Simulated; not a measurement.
Saddle point of CH₃BF₂O, closed shell (CH₃BF₂O ([CH3][O][B]([F])[F]) → BHF₂ ([F][BH][F]) + CH₂O ([CH2][O]) (still joined by a long B–O bond); bonds formed: B1–H4; bonds broken: C3–H4; bonds weakened to dative contacts: B1–O2), PBE0-D4/def2-TZVP structure:

```
atom    x (Å)    y (Å)    z (Å)
  B1  -0.6583   0.0123   0.7024
  O2   0.7282  -1.0009   0.0920
  C3   0.7689  -0.0920  -0.7522
  H4  -0.6173   0.9269  -0.1518
  F5  -0.2478   0.3878   1.9142
  F6  -1.7069  -0.8008   0.5713
  H7   1.4550   0.7633  -0.6427
  H8   0.2780  -0.1968  -1.7332
```

Energies are electronic, without zero-point energy. Barriers and step energies count from the start structure reached by relaxing down the imaginary mode; all methods use the PBE0-D4 structures, on which another method's saddle can fall below an end. Computed with an electronic-structure code (basis: def2-TZVPP, with def2-QZVPP for the basis limit); correlated methods freeze the cores. B3LYP uses VWN-RPA correlation. Extrapolation: Hartree–Fock as exp(−7.88 √X), correlation as X^−2.97.

| method | barrier (kcal/mol) | step energy (kcal/mol) |
| --- | --- | --- |
| SPW92 | 71.35 | 53.10 |
| PBE-D4 | ? | 48.29 |
| BLYP-D4 | 69.37 | 45.90 |
| r2SCAN-D4 | 71.48 | 50.46 |
| B97M-V | ? | 51.11 |
| PBE0-D4 | 73.22 | 51.67 |
| B3LYP-D4 | ? | 49.04 |
| r2SCAN0-D4 | 75.00 | 52.89 |
| BHLYP-D4 | 78.09 | 51.94 |
| CAM-B3LYP-D4 | 76.21 | 50.54 |
| wB97X-V | 74.16 | 49.65 |
| wB97M-V | 73.62 | 49.37 |
| B2PLYP | 74.53 | 48.81 |
| PBE-QIDH | 76.12 | 52.35 |
| RPA on PBE | 72.34 | 45.77 |
| HF | 80.78 | 51.54 |
| MP2 | 75.85 | 49.54 |
| CCSD | 76.73 | 49.50 |
| CCSD(T) | 74.71 | 48.21 |

Fill in the withheld barriers. (An estimate is asked for; the value comes from the calculation.)

Computed: B97M-V 73.86; PBE-D4 68.43; B3LYP-D4 73.47 kcal/mol. Each is the energy of the saddle less that of the start structure, by the same method.

For comparison, the barrier by CCSD(T) at an estimated basis limit (MP2 extrapolated from triple and quadruple zeta, plus CCSD(T) − MP2 in triple zeta) is 75.65 kcal/mol.

The T1 diagnostic stays at or below 0.016.

Labels in which every atom is bracketed show which atoms are joined, not bond orders.

For scale, one of the runs: CCSD(T)/def2-TZVPP, 197 basis functions (an equivalent command: `dft run in.yaml --threads 4`). Time: 61 s of wall clock on 4 CPU threads; the host was shared. Peak host memory: 2.6 GiB.
